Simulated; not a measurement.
Reactions of CH7AlOSi, SMILES `C[SiH2][AlH][OH]`.

Gas-phase electronic energies from the program, PBE0-D4/def2-TZVP geometries. CCSD(T)/CBS is the MP2 limit (def2-TZVPP, def2-QZVPP) plus CCSD(T) − MP2 in def2-TZVPP, frozen cores. This one scheme is used for every species. def2 core potentials past Kr. For I outer-core shells are correlated without core-valence functions, which leaves a few kJ/mol of doubt a bond. Each species was taken in one conformer, which may not be the lowest.

| reaction | CCSD(T)/CBS(def2) (kcal/mol) |
| --- | --- |
| `C[SiH2][AlH][OH]` + CH₄ → `[CH3][AlH][SiH2]C` + H₂O | 35.5 |
| `C[SiH2][AlH][OH]` + `S[SiH](Cl)Cl` → `C[SiH2]S[SiH](Cl)Cl` + `[OH][AlH2]` | ? |
| `C[SiH2][AlH][OH]` + acetic acid → `C[SiH2]OC(C)=O` + `[OH][AlH2]` | -21.0 |
| `C[SiH2][AlH][OH]` + `NCF` → `C[SiH2]C(N)F` + `[OH][AlH2]` | 5.8 |
| `C[SiH2][AlH][OH]` + HI → `[OH][AlH][I]` + `C[SiH3]` | ? |
| `C[SiH2][AlH][OH]` + `[AlH3]` → `C[SiH2][AlH][AlH2]` + H₂O | 31.8 |
| `C[SiH2][AlH][OH]` + `[AlH2][SiH2]Cl` → `C[SiH2][SiH]([AlH2])Cl` + `[OH][AlH2]` | -1.6 |
| `C[SiH2][AlH][OH]` + `N=CS` → `CSC=N` + `[OH][AlH][SiH3]` | ? |
| `C[SiH2][AlH][OH]` + `N[PH][AlH2]` → `C[SiH2]N[PH][AlH2]` + `[OH][AlH2]` | -13.9 |
| `C[SiH2][AlH][OH]` + `BN[SiH2][SiH3]` → `BN(C)[SiH2][SiH3]` + `[OH][AlH][SiH3]` | 15.3 |

(1) Fill in the missing values. (An estimate is asked.)

Largest T1 diagnostic: 0.015, for `CC(=O)O`.

Results:

(1) Computed: `C[SiH2][AlH][OH]` + `S[SiH](Cl)Cl` → `C[SiH2]S[SiH](Cl)Cl` + `[OH][AlH2]`: -17.5 kcal/mol; `C[SiH2][AlH][OH]` + HI → `[OH][AlH][I]` + `C[SiH3]`: -38.9 kcal/mol; `C[SiH2][AlH][OH]` + `N=CS` → `CSC=N` + `[OH][AlH][SiH3]`: +6.8 kcal/mol.

Wall times of runs on species here (2 to 15 atoms): PBE0-D4/def2-TZVPP single point (25 runs), 0.2 to 9.5 s each on 2 to 4 threads, plus one NVIDIA H100 GPU for 2 of the runs; PBE0-D4/def2-TZVP vibrational analysis (20 runs), 0.8 s to 4.6 min each on 2 to 4 threads. They ran on various AMD EPYC, Arm Neoverse and Intel Xeon processors (where recorded). Some hosts and some GPUs were shared, and the program was a development build.
